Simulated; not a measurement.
Charge is removed step by step from the 6s1/2 level of neutral berkelium, starting from [Rn] 5f9 7s2. All-electron calculation, Dirac Kohn-Sham, PBEsol, spin-unpolarised, spherical densities, finite nucleus; open shells are shared between the two j in proportion to 2j + 1; Fermi nuclear charge, rms radius 5.82 fm (estimated from 0.836 A^(1/3) + 0.57 fm). Program: a radial shooting solver on a logarithmic mesh with Libxc functionals.

| removed (e) | E - E(0) (eV) | eigenvalue (eV) | E minus straight line (eV) |
|---|---|---|---|
| 0 | 0.000 | -54.055 | 0.000 |
| 0.1 | 5.457 | -55.090 | -0.499 |
| 0.2 | 11.019 | -56.152 | -0.892 |
| 0.3 | 16.688 | -57.238 | -1.179 |
| 0.4 | 22.467 | -58.347 | -1.355 |
| 0.5 | 28.358 | -59.476 | -1.420 |
| 0.6 | 34.363 | -60.625 | -1.371 |
| 0.7 | 40.484 | -61.791 | -1.206 |
| 0.8 | 46.722 | -62.973 | -0.923 |
| 0.9 | 53.079 | -64.171 | -0.522 |
| 1 | 59.556 | -65.384 | 0.000 |

Removing the whole electron costs 59.556 eV by Delta-SCF, against 54.055 eV from minus the eigenvalue at the starting occupation. Slater's transition state (half an electron removed) gives 59.476 eV. Integrating minus the eigenvalue over the occupation (Janak's theorem) gives 59.557 eV. The mean slope of the eigenvalue, de/dn, is 11.3 eV per electron.

Time and hardware: 11 timed runs behind this took 0.21 to 0.25 s of wall time each (median 0.22 s), on one thread of Intel Xeon Platinum 8375C. The hosts were shared with other jobs.
